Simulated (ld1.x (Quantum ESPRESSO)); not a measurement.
## Scattering properties, PAW potential for Nd (Z = 60)

neodymium (Nd), PAW, made with ld1.x (Quantum ESPRESSO) 7.5 (PBE, scalar-relativistic). Core [Kr], reference 4d10 4f4 5s2 5p6 5d0 6s2 6p0. Waves: 5s (bound): rcut 1.90, rcutus 2.15 bohr; 6s (bound): rcut 1.90, rcutus 2.15 bohr; 5p (bound): rcut 2.25, rcutus 2.75 bohr; 6p (bound, empty): rcut 2.25, rcutus 2.75 bohr; 4d (bound): rcut 1.20, rcutus 1.30 bohr; 5d (bound, empty): rcut 1.20, rcutus 1.30 bohr; 4f (bound): rcut 1.00, rcutus 1.25 bohr; 4f channel at 1.85 Ry: rcut 1.00, rcutus 1.25 bohr. Local part: all-electron potential smoothed inside 2.65 bohr (lloc = -1). Core correction: Bessel-smoothed model core inside 1.05 bohr. Augmentation charge: BESSEL, radius 0.90 bohr.

The phase is arctan(r·u′/u) with u = r·R(r), unwrapped; energies in Ry, scanned from -11 to 5 Ry. A pole is an energy at which the radial function vanishes at the test radius. The pseudo phase is shifted by a multiple of π to meet the all-electron one at the reference energy, and phase errors are pseudo minus all-electron; the curves can meet again beyond the range given. Levels narrower than the energy grid can be missing from the lists of poles.

Problem. For each channel, where are the poles, and over which energies does the pseudopotential scatter like the atom?

Solution.

```tsv
channel	radius (bohr)	reference energy (Ry)	poles, all-electron	poles, pseudo	unbroken range about the reference energy with phases within 0.05 rad	phase error 1 Ry above the reference energy (rad)
s	3.00	-0.26	-2.90, 2.77	-2.90, 1.24, 2.65	below 1.0	+0.022
p	3.00	-0.09	-1.42, 4.03	-1.40, 1.20	-0.2 to 0.2	-1.993
d	3.00	-0.14	0.73	0.74	below 2.3	+0.004
f	3.00	-0.13	-0.07, 3.40	-0.07, 3.41	the whole range	+0.001
```

The ghost test of this file was not conclusive. Its overlap operator is not positive definite in a basis up to 400 Ry (lowest eigenvalue s -0.78, p -57.78), so the file is unfit for use: the generalised eigenproblem breaks down once the basis is large enough, and its test numbers describe a broken file.

Phases in the d channel:

```csv
E (Ry),all-electron,pseudo
-11.00,1.470,1.470
-10.52,1.467,1.467
-10.04,1.465,1.465
-9.56,1.462,1.462
-9.08,1.459,1.459
-8.60,1.455,1.455
-8.12,1.452,1.452
-7.64,1.449,1.449
-7.16,1.444,1.444
-6.68,1.440,1.440
-6.20,1.435,1.435
-5.72,1.429,1.429
-5.24,1.422,1.422
-4.76,1.414,1.414
-4.28,1.405,1.405
-3.80,1.394,1.394
-3.32,1.380,1.380
-2.84,1.362,1.362
-2.36,1.338,1.338
-1.88,1.303,1.303
-1.40,1.244,1.244
-0.92,1.118,1.119
-0.44,0.641,0.642
0.04,-1.066,-1.066
0.52,-1.500,-1.498
1.00,-1.638,-1.634
1.48,-1.734,-1.724
1.96,-1.844,-1.821
2.44,-2.046,-1.976
2.92,-2.682,-2.363
3.40,-3.942,-3.478
3.88,-4.375,-4.212
4.36,-4.525,-4.441
4.84,-4.602,-4.545
```

Cost: the run behind this needed 2.3 s of wall time on one thread (processor not recorded).
